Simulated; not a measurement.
Consider the formal exchange of groups at the Si–C bond: `N[Si@@H]1[SiH2][C@H]1[SiH3]` + `OC(F)[SeH]` → `OC(F)([SiH3])[SeH]` + `N[SiH]1C[SiH2]1`.

Isolated molecules relaxed with PBE0-D4/def2-TZVP; ΔE leaves out vibrations. CCSD(T)/CBS is the MP2 limit (def2-TZVPP, def2-QZVPP) plus CCSD(T) − MP2 in def2-TZVPP, frozen cores. DFT in def2-TZVPP. B3LYP here is the variant with VWN-RPA as its local correlation; programs differ in this. For Se outer-core shells are correlated without core-valence functions, which leaves a few kJ/mol of doubt a bond. Scalar relativity is left out up to krypton. One conformer a species, not always the lowest.

`N[Si@@H]1[SiH2][C@H]1[SiH3]`:

```xyz
14

N     1.894   -1.468    1.222
Si    0.559   -1.068    0.234
Si    0.739    0.265   -1.554
C    -0.120    0.699    0.093
Si   -1.955    0.909    0.084
H     1.776   -1.678    2.200
H     2.816   -1.122    1.019
H    -0.511   -2.080    0.379
H    -0.116    0.203   -2.764
H     1.997    1.013   -1.804
H     0.387    1.471    0.676
H    -2.568   -0.187   -0.718
H    -2.371    2.202   -0.528
H    -2.525    0.842    1.460
```

`OC(F)[SeH]`:

```xyz
7

O     1.239    0.821    0.146
C    -0.061    0.440    0.064
F    -0.576    0.143    1.297
Se   -0.235   -1.159   -1.094
H     1.770    0.066    0.430
H    -0.632    1.270   -0.349
H    -1.506   -1.580   -0.494
```

`OC(F)([SiH3])[SeH]`:

Cartesian coordinates in Å:
```
O 1.213 1.179 -0.724
C 0.636 0.294 0.158
F 0.686 0.820 1.439
Si -1.177 -0.172 -0.238
Se 1.798 -1.295 0.058
H 0.632 1.941 -0.834
H -1.666 -1.137 0.775
H -1.232 -0.745 -1.602
H -1.983 1.082 -0.187
H 1.093 -1.969 1.155
```

`N[SiH]1C[SiH2]1`:

Z-matrix (Å, degrees):
```
Si
C 1 1.886
Si 1 2.244 2 54.2
N 1 1.712 2 116.3 3 109.1
H 1 1.487 2 113.0 3 -111.0
H 2 1.089 1 116.8 3 -110.0
H 2 1.088 1 118.2 3 112.4
H 3 1.483 1 122.5 2 -100.4
H 3 1.483 1 122.2 2 99.7
H 4 1.006 1 120.2 2 -130.9
H 4 1.007 1 121.3 2 80.3
```

```tsv
level	ΔE (kcal/mol)
B3LYP-D4	13.3
B2PLYP	13.8
PBE0	14.3
CCSD(T)/def2-TZVPP	14.5
HF/def2-QZVPP	16.2
MP2/def2-QZVPP	15.3
SCS-MP2/def2-QZVPP	14.9
CCSD/CBS(def2)	14.4
```

What does CCSD(T)/CBS give? (Best estimate.)

Computed: +14.2 kcal/mol. The listed levels differ from it by -0.9, -0.4, 0.1, 0.3, 2.0, 1.1, 0.7, 0.2 kcal/mol.

Largest T1 diagnostic among the species: 0.012.

From PBE to PBE0 (25 % exact exchange), in def2-TZVPP and without D4, ΔE moves by +1.6 kcal/mol.

CCSD(T)/CBS has its own doubt, a few kJ/mol and more with outer-core shells, so smaller differences from it don't rank the levels.

Wall times of runs on species here (7 to 14 atoms): PBE0-D4/def2-TZVPP single point (4 runs), 2.7 to 12 s each; B3LYP-D4/def2-TZVPP single point (4 runs), 4.5 to 14 s each; MP2/def2-QZVPP single point (4 runs), 21 to 69 s each; PBE0-D4/def2-TZVP relaxation (4 runs), 36 s to 2 min each; PBE0-D4/def2-TZVP vibrational analysis (3 runs), 2.1 to 5.5 min each; CCSD(T)/def2-TZVPP single point (4 runs), 2.8 to 12 min each. They ran on 2 to 4 threads of various AMD EPYC, Arm Neoverse and Intel Xeon processors. The hosts were shared with other jobs. The program was a development build.
